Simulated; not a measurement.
Reaction (hydrogenolysis of a C–N bond): `N[CH]1[SiH2][GeH2]1` + H₂ → `[CH2]1[SiH2][GeH2]1` + NH₃

Program: an electronic-structure code. Geometries: PBE0-D4/def2-TZVP. ΔE: electronic, gas phase. CBS: MP2 limit from def2 TZ/QZ plus the TZ coupled-cluster correction, frozen cores. This one scheme is used for every species. Functionals use def2-TZVPP. For Ge outer-core shells are correlated without core-valence functions, which leaves a few kJ/mol of doubt a bond. Scalar relativity is left out up to krypton. Each species was taken in one conformer, which may not be the lowest.

`N[CH]1[SiH2][GeH2]1`:

Cartesian coordinates in Å:
```
N -0.628 -0.356 -1.482
C -0.105 0.479 -0.427
Si -0.737 0.066 1.316
Ge 1.407 -0.364 0.616
H -0.045 -0.330 -2.308
H -1.567 -0.084 -1.746
H 0.050 1.543 -0.634
H -1.016 1.212 2.217
H -1.756 -1.006 1.396
H 1.829 -1.733 0.087
H 2.567 0.572 0.965
```

H₂:

```xyz
2

H    -0.266   -0.201    0.166
H     0.266    0.201   -0.166
```

`[CH2]1[SiH2][GeH2]1`:

```xyz
9

C    -0.494   -0.579    0.670
Si   -0.532   -0.056   -1.136
Ge    1.042    0.676    0.370
H    -1.283   -0.214    1.322
H    -0.227   -1.608    0.896
H    -1.647    0.823   -1.560
H    -0.198   -1.089   -2.144
H     2.422    0.030    0.486
H     0.917    2.017    1.095
```

NH₃:

Z-matrix (Å, degrees):
```
N
H 1 1.013
H 1 1.013 2 107.1
H 1 1.013 2 107.1 3 -114.5
```

Problem. Is it downhill or uphill in electronic energy at CCSD(T)/CBS, and by how much? (Estimate.)

Solution. The calculation gave: Downhill: ΔE = -115.5 kJ/mol.

Problem. What do these levels give: PBE0-D4, ωB97M-V, SCS-MP2/def2-TZVPP, HF/def2-QZVPP, SCS-MP2/def2-QZVPP, MP2/CBS(def2)? (Best estimate.)

Solution. The program gave: PBE0-D4 -113.1, ωB97M-V -114.9, SCS-MP2/def2-TZVPP -116.3, HF/def2-QZVPP -134.8, SCS-MP2/def2-QZVPP -116.2, MP2/CBS(def2) -114.0 kJ/mol.

Largest T1 diagnostic among the species: 0.012.

In def2-TZVPP, CCSD(T) changes the Hartree–Fock value by +18.1 kJ/mol (the triples alone add +4.4 kJ/mol) and MP2 changes it by +19.7 kJ/mol. From PBE to PBE0 (25 % exact exchange), in def2-TZVPP and without D4, ΔE moves by −5.9 kJ/mol.

Wall-clock times of runs on species here (2 to 11 atoms): PBE0-D4/def2-TZVPP single point (4 runs), 0.05 to 3.6 s each on 2 to 4 threads; B97M-V/def2-TZVPP single point (3 runs), 0.15 to 11 s each on 2 to 4 threads; CCSD(T)/def2-QZVPP single point (2 runs), 0.15 to 10 s each on 2 threads; PBE0-D4/def2-TZVP relaxation (4 runs), 0.15 to 30 s each on 2 to 4 threads; MP2/def2-QZVPP single point (2 runs), 9.5 to 24 s each on 4 threads; CCSD(T)/def2-TZVPP single point (4 runs), 0.1 to 81 s each on 2 to 4 threads. They ran on AMD EPYC 7R13 or AMD EPYC 9R45 (where recorded). Some hosts were shared with other jobs. The program was a development build.
